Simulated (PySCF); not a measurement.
AlH, SMILES [AlH] (connectivity only; charge and spin as stated), neutral, multiplicity 1. Heavy atoms are numbered as in [AlH:1]. Hydrogens are named by the atom that carries them.

Geometry optimised at r2SCAN-D4/def2-TZVPD.

Level of theory: M06-2X/def2-TZVPD (PySCF).

Mulliken values depend strongly on the basis, most of all with diffuse functions as here. ESP charges are fitted to the potential on shells at 1.4 to 2.0 van der Waals radii. Atomic charges (e), one atom of each kind:

```csv
atom,meta-Löwdin,IAO,Mulliken,ESP fit
Al1 (AlH),0.19,0.25,0.18,0.13
H on Al1,-0.19,-0.25,-0.18,-0.13
```
